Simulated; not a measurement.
Dispersion coefficients C6 (hartree bohr^6) between ground-configuration atoms and ions, from the Casimir-Polder integral (3/pi) of alpha_A(iw) alpha_B(iw). All-electron calculation, scalar-relativistic Kohn-Sham, LB94 model potential, spin-unpolarised, spherical densities, finite nucleus; Fermi nuclear charge, rms radius of each element as measured or else 0.836 A^(1/3) + 0.57 fm. Program: a radial shooting solver on a logarithmic mesh with Libxc functionals. Response by self-consistent Sternheimer equations with the Hartree and adiabatic LDA kernel, the relativistic mass of each level held fixed and spin-orbit coupling left out. For heavy and open-shell atoms this level of theory can miss by tens of per cent.

C6     Sm+    Tm+     Ga     At     Pt
Sm+  458.0
Tm+  361.8  287.3
Ga   365.5  290.2  295.6
At   430.0  346.5  352.1  443.7
Pt   341.2  274.8  277.9  350.1  277.1

Static polarisabilities (bohr^3): Sm+ ([Xe] 4f6 6s1) 56.28, Tm+ ([Xe] 4f13 6s1) 40.93, Ga ([Ar] 3d10 4s2 4p1) 40.19, At ([Hg] 6p5) 36.95, Pt ([Xe] 4f14 5d9 6s1) 30.23. The combination rule 2 Ca Cb / ((alpha_b/alpha_a) Ca + (alpha_a/alpha_b) Cb) gives 350.4 for At-Pt, against 350.1 from the integral.

Timing: 5 timed runs behind this needed 0.61 to 1.2 s of wall time each (median 0.97 s), on one thread (processor not recorded).
